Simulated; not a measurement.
All-electron atom: No IX in [Rn] 5f8.

All-electron calculation, Dirac Kohn-Sham, BLYP, spin-unpolarised, spherical densities, finite nucleus; open shells fill j = l - 1/2 first; Fermi nuclear charge, rms radius 5.9 fm (estimated from 0.836 A^(1/3) + 0.57 fm). Program: a radial shooting solver on a logarithmic mesh with Libxc functionals.

Energy parts (eV):
part                       energy
total                  -999870.69
kinetic                1306231.24
electron-nucleus      -2644851.77
Hartree                 354508.64
exchange-correlation    -15758.80

Orbitals (lengths in bohr, moments of r in powers of bohr; r(max) is where P^2 peaks):
orbital  occ.  eigenvalue (eV)    r(max)  small-component weight
1s1/2       2        -149615.5  0.006636                1.63e-01
2s1/2       2        -29216.84   0.04114                3.92e-02
2p1/2       2        -28331.53   0.02831                3.96e-02
2p3/2       4        -21844.68   0.03864                3.18e-02
3s1/2       2        -7709.902    0.1170                1.37e-02
3p1/2       2        -7292.630    0.1074                1.37e-02
3p3/2       4        -5758.256    0.1276                1.14e-02
3d3/2       4        -5102.086   0.09730                1.13e-02
3d5/2       6        -4812.063    0.1025                1.07e-02
4s1/2       2        -2175.313    0.2591                5.16e-03
4p1/2       2        -1978.893    0.2540                5.07e-03
4p3/2       4        -1558.347    0.2920                4.19e-03
4d3/2       4        -1248.916    0.2783                3.97e-03
4d5/2       6        -1175.143    0.2887                3.77e-03
4f5/2       6        -767.6078    0.2398                3.42e-03
4f7/2       8        -746.8493    0.2443                3.34e-03
5s1/2       2        -607.5913    0.5243                1.83e-03
5p1/2       2        -524.8718    0.5334                1.73e-03
5p3/2       4        -412.5957    0.6074                1.40e-03
5d3/2       4        -290.7299    0.6383                1.19e-03
5d5/2       6        -273.8123    0.6606                1.12e-03
5f5/2       6        -134.8898    0.7472                7.35e-04
5f7/2       2        -131.7904    0.7604                7.11e-04
6s1/2       2        -183.5228     1.059                5.32e-04
6p1/2       2        -155.2207     1.122                4.65e-04
6p3/2       4        -131.0493     1.287                3.63e-04

The highest occupied level is 6p3/2 at -131.05 eV. Summed over all electrons, <r^2> = 33.99 bohr^2, which gives a Langevin (diamagnetic) susceptibility term of -26.9 x 10^-6 cm^3/mol. The density falls to 0.001 e/bohr^3 at r = 2.74 bohr. The electron density at the nucleus is 1.45e+07 e/bohr^3. For comparison, the ionisation energy in NIST's Atomic Spectra Database is 140 eV (theoretical). In exact Kohn-Sham theory the highest level is minus the ionisation energy, but local and semilocal functionals leave it too shallow, through self-interaction and a potential that decays too fast; potentials with the right tail come closer.

Beside tabulated values, note that spin-unpolarised runs miss the spin-polarisation part of the exchange energy of open shells.

Timing: the run behind this took 0.19 s on one thread (processor not recorded).
